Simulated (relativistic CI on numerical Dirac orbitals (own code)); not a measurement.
Radial parameters of Hs³⁹⁺

Computed by Dirac-Coulomb-Breit CI, separate exchange-only KLI orbitals for each configuration, a model potential for QED, unscaled Slater integrals (own radial code, finite nucleus).

Slater integrals F^k, G^k are unscaled and averaged over j, outside the closed core [Kr] 4d10 4f14; ζ comes from projecting the Hamiltonian with its Breit term on Σ l·s of the shell.

- 5s²5p⁶5d: ζ(5d) = 107470 cm⁻¹; <r>(5d) = 0.5472, <r^2>(5d) = 0.337 (bohr units).
- 5s²5p⁶5f: ζ(5f) = 19940 cm⁻¹; <r>(5f) = 0.5708, <r^2>(5f) = 0.3696 (bohr units).
- 5s²5p⁵5d²: ζ(5p) = 1.0728e+06, F^2(5d,5d) = 188690, F^4(5d,5d) = 130960, F^2(5p,5d) = 193900, G^1(5p,5d) = 238190, G^3(5p,5d) = 152690, ζ(5d) = 107810 cm⁻¹; <r>(5p) = 0.5063, <r^2>(5p) = 0.2878, <r>(5d) = 0.5469, <r^2>(5d) = 0.3367 (bohr units).

Give the Racah parameters of the d shell in 5s²5p⁵5d².

B = F²/49 − 5F⁴/441 = 2366 cm⁻¹ and C = 35F⁴/441 = 10394 cm⁻¹.

Averages of the first 10 configurations, taken without configuration mixing, which lowers the lowest level and can move excited configurations by several eV; other configurations of the list can lie among them:

```tsv
Configuration	Parity	States	Average energy above the lowest level (eV)
5s²5p⁶5d	even	10	21.4
5s²5p⁶5f	odd	14	238.4
5s²5p⁵5d²	odd	270	264.6
5s²5p⁶5g	even	18	431.8
5s²5p⁵5d5f	even	840	479.7
5s²5p⁶6s	even	2	302.3
5s5p⁶5d²	even	90	510.2
5s²5p⁶6p	odd	6	412.8
5s²5p⁵5d5g	odd	1080	673.3
5s5p⁶5d5f	odd	280	725.8
```

Run time: the calculation behind this took 2.1 s on one thread of Arm Neoverse V1. The host was shared with other jobs, which can slow a run.
